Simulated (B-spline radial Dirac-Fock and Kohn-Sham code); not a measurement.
**Energy-loss ionisation edge M2 of Ce**

System: neutral cerium, configuration 1s2 2s2 2p6 3s2 3p6 3d10 4s2 4p6 4d10 4f1 5s2 5p6 5d1 6s2. Level of theory: the first Born approximation with generalised oscillator strengths from a Dirac-Hartree-Slater potential (longitudinal and transverse terms; continuum final states only, so no white lines or fine structure); an atomic code on a B-spline grid. The edge is taken at 1274.0 eV (tabulated value).

Input file task.json (cfg lists n, l and occupation; rrms is the nuclear radius in fm):

```json
{"items": [{
  "Z": 58,
  "q": 0,
  "cfg": [[1, 0, 2], [2, 0, 2], [2, 1, 6], [3, 0, 2], [3, 1, 6], [3, 2, 10], [4, 0, 2], [4, 1, 6], [4, 2, 10], [4, 3, 1], [5, 0, 2], [5, 1, 6], [5, 2, 1], [6, 0, 2]],
  "A": 140,
  "rrms": 4.8771,
  "do": "eels",
  "beams": [[60, 20], [60, 50], [60, 100], [80, 50], [80, 100], [100, 20], [100, 50], [120, 20], [200, 10], [200, 20], [200, 50], [300, 5], [300, 10], [300, 100]],
  "edges": {"M2": 1274.0}
}]}
```

Launch: `python xray2_run.py task.json out`

Edge shape dσ/dE in barn per eV:

```tsv
E − edge (eV)	80 kV, 50 mrad	120 kV, 20 mrad	300 kV, 5 mrad
1	1.85	1.05	0.424
3	1.98	1.11	0.444
6	2.20	1.18	0.465
10	2.43	1.25	0.480
15	2.54	1.27	0.481
20	2.55	1.26	0.473
30	2.52	1.23	0.459
40	2.48	1.21	0.450
50	2.43	1.19	0.442
65	2.35	1.15	0.428
80	2.27	1.11	0.414
100	2.18	1.07	0.396
125	2.06	1.01	0.375
150	1.96	0.960	0.355
200	1.77	0.865	0.318
250	1.60	0.779	0.285
300	1.44	0.703	0.256
```

For the first setting the maximum lies 20 eV above the edge. The intensity 300 eV above the edge is 57 % of the maximum.

Values without a named source are computed, but for edge energies of neutral atoms, which are taken from tables.
